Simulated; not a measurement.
Species: Kr+. Configuration: [Ar] 3d10 4s2 4p5.

Calculated with a radial shooting solver on a logarithmic mesh with Libxc functionals: Dirac Kohn-Sham, PBE, spin-unpolarised, spherical densities, finite nucleus; open shells fill j = l - 1/2 first; Fermi nuclear charge, rms radius 4.1884 fm.

Energy parts (eV):
total: -75918.114
kinetic: 77962.414
electron-nucleus: -183037.551
Hartree: 31775.730
exchange-correlation: -2618.707

Orbitals (lengths in bohr, moments of r in powers of bohr):
orbital,occ.,eigenvalue (eV),<r>,<r^2>
1s1/2,2,-14165.18,0.04149,0.002318
2s1/2,2,-1875.416,0.1832,0.03965
2p1/2,2,-1695.943,0.1573,0.03039
2p3/2,4,-1642.111,0.1613,0.03182
3s1/2,2,-275.6964,0.5301,0.3232
3p1/2,2,-212.3191,0.5334,0.3331
3p3/2,4,-204.4009,0.5438,0.3461
3d3/2,4,-93.9766,0.5532,0.3771
3d5/2,6,-92.6732,0.5571,0.3824
4s1/2,2,-33.9368,1.538,2.699
4p1/2,2,-20.0024,1.805,3.772
4p3/2,3,-19.2860,1.842,3.929

The highest occupied level is 4p3/2 at -19.286 eV. For comparison, the ionisation energy in NIST's Atomic Spectra Database is 24.360 eV (measured). In exact Kohn-Sham theory the highest level is minus the ionisation energy, but local and semilocal functionals leave it too shallow, through self-interaction and a potential that decays too fast; potentials with the right tail come closer. Summed over all electrons, <r^2> = 31.50 bohr^2, which gives a Langevin (diamagnetic) susceptibility term of -24.9 x 10^-6 cm^3/mol. The density falls to 0.001 e/bohr^3 at r = 3.73 bohr.

Beside tabulated values, note that spin-unpolarised runs miss the spin-polarisation part of the exchange energy of open shells.

Timing: the run behind this took 0.13 s (wall time) on one thread (processor not recorded).
